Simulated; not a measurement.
Program: an electronic-structure code.

The input (input.yaml):

```yaml
crystal:
  periodic: [false, false, false]
  atoms:
    - { symbol: C, position_ang: [-0.053635, 1.27099, 1.491217] }
    - { symbol: C, position_ang: [-0.385065, 0.287497, 0.620248] }
    - { symbol: Si, position_ang: [-1.976452, 0.456307, -0.393875] }
    - { symbol: C, position_ang: [0.462208, -0.946639, 0.438204] }
    - { symbol: Ge, position_ang: [1.763147, -0.775945, -1.063937] }
    - { symbol: H, position_ang: [-0.668393, 2.177781, 1.610281] }
    - { symbol: H, position_ang: [0.849696, 1.2023, 2.125584] }
    - { symbol: H, position_ang: [-2.649047, 1.760889, -0.067345] }
    - { symbol: H, position_ang: [-2.912523, -0.682316, -0.074259] }
    - { symbol: H, position_ang: [-1.697893, 0.397586, -1.873868] }
    - { symbol: H, position_ang: [-0.150271, -1.849025, 0.229111] }
    - { symbol: H, position_ang: [1.067161, -1.160085, 1.345103] }
    - { symbol: H, position_ang: [2.777302, 0.348335, -0.724788] }
    - { symbol: H, position_ang: [1.02935, -0.419365, -2.38323] }
    - { symbol: H, position_ang: [2.522517, -2.119111, -1.249145] }
basis:
  gaussian: { orbitals: def2-SVP }
hamiltonian:
  xc: pbe
neb:
  order_check: false
  images: 7
  f_tol: 0.05
  max_iterations: 8
  spring: -5.0
  final_atoms:
    - { symbol: C, position_ang: [0.0330885, 1.43441067, 1.33845812] }
    - { symbol: C, position_ang: [-0.35640192, 0.37288088, 0.59228152] }
    - { symbol: Si, position_ang: [-1.96668877, 0.48889545, -0.39958546] }
    - { symbol: C, position_ang: [0.44026401, -0.90587615, 0.5336098] }
    - { symbol: Ge, position_ang: [1.7013387, -0.96592829, -1.01051083] }
    - { symbol: H, position_ang: [-0.54339661, 2.37327319, 1.36543835] }
    - { symbol: H, position_ang: [0.95026623, 1.40325291, 1.95564956] }
    - { symbol: H, position_ang: [-2.93517751, -0.56801972, 0.06870921] }
    - { symbol: H, position_ang: [-1.73076777, 0.25172774, -1.86896987] }
    - { symbol: H, position_ang: [-2.58160836, 1.84775757, -0.21008326] }
    - { symbol: H, position_ang: [-0.21018087, -1.80208334, 0.44857909] }
    - { symbol: H, position_ang: [1.06451552, -1.03611128, 1.44345218] }
    - { symbol: H, position_ang: [2.75465675, 0.16125675, -0.84355684] }
    - { symbol: H, position_ang: [0.9405705, -0.76132721, -2.34696663] }
    - { symbol: H, position_ang: [2.41762361, -2.34491017, -1.03720393] }
  initial_path:
    images:
      - { positions_ang: [[-0.053635, 1.27099, 1.491217], [-0.385065, 0.287497, 0.620248], [-1.976452, 0.456307, -0.393875], [0.462208, -0.946639, 0.438204], [1.763147, -0.775945, -1.063937], [-0.668393, 2.177781, 1.610281], [0.849696, 1.2023, 2.125584], [-2.649047, 1.760889, -0.067345], [-2.912523, -0.682316, -0.074259], [-1.697893, 0.397586, -1.873868], [-0.150271, -1.849025, 0.229111], [1.067161, -1.160085, 1.345103], [2.777302, 0.348335, -0.724788], [1.02935, -0.419365, -2.38323], [2.522517, -2.119111, -1.249145]] }
      - { positions_ang: [[-0.02927298, 1.221688, 1.46161545], [-0.40103034, 0.26078514, 0.59268612], [-2.02041782, 0.43579542, -0.36463294], [0.46318154, -0.96437306, 0.37718786], [1.79870436, -0.71787617, -1.03516226], [-0.65317496, 2.13504906, 1.60632088], [0.88608065, 1.15828515, 2.05382062], [-2.47119374, 1.4215136, -0.48560088], [-2.8628209, -0.09711852, -0.00122092], [-2.01554188, 0.11109736, -1.37647336], [-0.16698896, -1.83429594, 0.09205499], [0.9966541, -1.23969009, 1.29756962], [2.76984178, 0.39020235, -0.59402472], [1.10937666, -0.28773355, -2.34405934], [2.57470451, -2.04412973, -1.25078012]] }
      - { positions_ang: [[-0.00491096, 1.172386, 1.4320139], [-0.41699568, 0.23407328, 0.56512423], [-2.06438365, 0.41528383, -0.33539087], [0.46415507, -0.98210712, 0.31617173], [1.83426172, -0.65980734, -1.00638753], [-0.63795693, 2.09231711, 1.60236076], [0.92246529, 1.11427029, 1.98205723], [-2.29334049, 1.08213821, -0.90385675], [-2.81311881, 0.48807896, 0.07181716], [-2.33319076, -0.17539129, -0.87907872], [-0.18370692, -1.81956689, -0.04500101], [0.92614721, -1.31929518, 1.25003623], [2.76238155, 0.4320697, -0.46326143], [1.18940332, -0.1561021, -2.30488869], [2.62689202, -1.96914847, -1.25241524]] }
      - { positions_ang: [[0.01945106, 1.123084, 1.40241235], [-0.43296102, 0.20736141, 0.53756235], [-2.10834947, 0.39477225, -0.30614881], [0.46512861, -0.99984118, 0.25515559], [1.86981907, -0.6017385, -0.97761279], [-0.62273889, 2.04958517, 1.59840064], [0.95884994, 1.07025544, 1.91029385], [-2.11548723, 0.74276281, -1.32211263], [-2.76341671, 1.07327645, 0.14485524], [-2.65083963, -0.46187993, -0.38168408], [-0.20042487, -1.80483783, -0.18205702], [0.85564031, -1.39890028, 1.20250285], [2.75492133, 0.47393704, -0.33249815], [1.26942998, -0.02447065, -2.26571803], [2.67907954, -1.8941672, -1.25405036]] }
      - { positions_ang: [[0.04381309, 1.07378199, 1.3728108], [-0.44892637, 0.18064955, 0.51000046], [-2.1523153, 0.37426066, -0.27690675], [0.46610214, -1.01757523, 0.19413945], [1.90537643, -0.54366967, -0.94883805], [-0.60752085, 2.00685323, 1.59444051], [0.99523459, 1.02624058, 1.83853046], [-1.93763397, 0.40338741, -1.74036851], [-2.71371461, 1.65847393, 0.21789332], [-2.96848851, -0.74836858, 0.11571056], [-0.21714283, -1.79010877, -0.31911302], [0.78513341, -1.47850537, 1.15496947], [2.7474611, 0.51580439, -0.20173486], [1.34945664, 0.1071608, -2.22654738], [2.73126705, -1.81918593, -1.25568548]] }
      - { positions_ang: [[0.04113194, 1.16393916, 1.36422263], [-0.42579525, 0.22870738, 0.53057073], [-2.10590867, 0.40291936, -0.30757643], [0.45964261, -0.98965046, 0.27900704], [1.854367, -0.64923433, -0.96425625], [-0.59148979, 2.09845822, 1.53718997], [0.9839925, 1.12049367, 1.86781024], [-2.18701986, 0.16053563, -1.28809908], [-2.4679779, 1.30678738, -0.30382248], [-2.87176847, -0.09933704, 0.03426211], [-0.21540234, -1.79310241, -0.12718999], [0.85497894, -1.36790685, 1.22709015], [2.74926001, 0.42716748, -0.36219036], [1.2472351, -0.1099612, -2.25665219], [2.65285619, -1.95061699, -1.20106509]] }
      - { positions_ang: [[0.03845079, 1.25409633, 1.35563446], [-0.40266414, 0.27676522, 0.55114099], [-2.05950203, 0.43157806, -0.33824611], [0.45318308, -0.96172569, 0.36387463], [1.80335756, -0.75479898, -0.97967444], [-0.57545873, 2.19006321, 1.47993943], [0.97275041, 1.21474675, 1.89709001], [-2.43640574, -0.08231615, -0.83582965], [-2.22224119, 0.95510083, -0.82553827], [-2.77504844, 0.5496945, -0.04718635], [-0.21366185, -1.79609606, 0.06473303], [0.92482447, -1.25730832, 1.29921082], [2.75105892, 0.33853057, -0.52264585], [1.14501357, -0.3270832, -2.286757], [2.57444533, -2.08204805, -1.1464447]] }
      - { positions_ang: [[0.03576965, 1.3442535, 1.34704629], [-0.37953303, 0.32482305, 0.57171126], [-2.0130954, 0.46023675, -0.36891578], [0.44672355, -0.93380092, 0.44874221], [1.75234813, -0.86036364, -0.99509264], [-0.55942767, 2.2816682, 1.42268889], [0.96150832, 1.30899983, 1.92636978], [-2.68579162, -0.32516793, -0.38356022], [-1.97650448, 0.60341428, -1.34725407], [-2.6783284, 1.19872603, -0.1286348], [-0.21192136, -1.7990897, 0.25665606], [0.99467, -1.1467098, 1.3713315], [2.75285783, 0.24989366, -0.68310135], [1.04279203, -0.5442052, -2.31686182], [2.49603447, -2.21347911, -1.09182431]] }
      - { positions_ang: [[0.0330885, 1.43441067, 1.33845812], [-0.35640192, 0.37288088, 0.59228152], [-1.96668877, 0.48889545, -0.39958546], [0.44026401, -0.90587615, 0.5336098], [1.7013387, -0.96592829, -1.01051083], [-0.54339661, 2.37327319, 1.36543835], [0.95026623, 1.40325291, 1.95564956], [-2.93517751, -0.56801972, 0.06870921], [-1.73076777, 0.25172774, -1.86896987], [-2.58160836, 1.84775757, -0.21008326], [-0.21018087, -1.80208334, 0.44857909], [1.06451552, -1.03611128, 1.44345218], [2.75465675, 0.16125675, -0.84355684], [0.9405705, -0.76132721, -2.34696663], [2.41762361, -2.34491017, -1.03720393]] }
```

Launched with:

```bash
$ dft run input.yaml --threads 2 --pin off --max-ram 3072MiB --backend cpu --events-out ev --progress --plain --runs-dir out
```

Problem. What does the program answer?

Solution. The program refused the input.

```
Error: invalid value for `neb.spring`: must be finite and > 0; got -5 eV/Å²
```

Run time: the PBE/def2-SVP path search behind this (15 atoms in its input) lasted 0.03 s of wall time on 2 threads of Arm Neoverse V2. The host was shared with other jobs. The program was a development build.
